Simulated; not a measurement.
Reactions of C₂H₇BrSi (`C[SiH](C)Br`).

Gas-phase electronic energies from the program, PBE0-D4/def2-TZVP geometries. CCSD(T)/CBS adds triple-zeta CCSD(T) − MP2 to the extrapolated MP2 energy (def2 sets, frozen cores). This one scheme is used for every species. Functionals use def2-TZVPP. def2 core potentials past Kr. For Br, Ge, Sn, W outer-core shells are correlated without core-valence functions, which leaves a few kJ/mol of doubt a bond. Scalar relativity is left out up to krypton. Each species was taken in one conformer, which may not be the lowest.

| reaction | B2PLYP (eV) | CCSD(T)/CBS(def2) (eV) |
| --- | --- | --- |
| `C[SiH](C)Br` + `P[NH][ZnH]` → `C[SiH](C)NP` + `[ZnH][Br]` | -0.84 | -0.86 |
| `C[SiH](C)Br` + `NBBr` → `CNBBr` + `C[SiH2]Br` | 0.80 | 0.84 |
| `C[SiH](C)Br` + `C1=CCCC1` → `CC1C=CCC1` + `C[SiH2]Br` | 0.48 | 0.47 |
| `C[SiH](C)Br` + H–F → `C[SiH](F)Br` + CH₄ | -1.56 | -1.44 |
| `C[SiH](C)Br` + `[NH2][AlH2]` → `C[SiH](C)[NH][AlH2]` + HBr | 0.50 | 0.50 |
| `C[SiH](C)Br` + `C[NH][SnH2][OH]` → `C[N](C)[SnH2][OH]` + `C[SiH2]Br` | 0.82 | 0.82 |
| `C[SiH](C)Br` + `BN[SiH2]C` → `BN([SiH2]C)[SiH](C)C` + HBr | 0.64 | 0.56 |
| `C[SiH](C)Br` + `[F][GeH]1[CH2][SiH2][S]1` → `C[Si](C)(F)Br` + `[CH2]1[SiH2][S][GeH2]1` | -0.79 | -0.83 |
| `C[SiH](C)Br` + `[NH]=[W](=[NH])([OH])[Cl]` → `C[O][W](=[NH])(=[NH])[Cl]` + `C[SiH2]Br` | 0.93 | 1.01 |
| `C[SiH](C)Br` + `[SiH3]Cl` → `C[SiH](C)[SiH2]Cl` + HBr | 1.15 | 1.13 |

Largest T1 diagnostic: 0.020, for `[NH]=[W](=[NH])([OH])[Cl]`.

Wall times of runs on species here (2 to 21 atoms): PBE0-D4/def2-TZVPP single point (26 runs), 0.15 to 12 s each on 2 to 4 threads, plus one NVIDIA H100 GPU for 6 of the runs; PBE0-D4/def2-TZVP vibrational analysis (17 runs), 1.2 s to 3.8 min each on 2 to 4 threads, plus one NVIDIA H100 GPU for one of the runs. They ran on various AMD EPYC, Arm Neoverse and Intel Xeon processors (where recorded). Some hosts and some GPUs were shared, so the times are rough. The program was a development build.
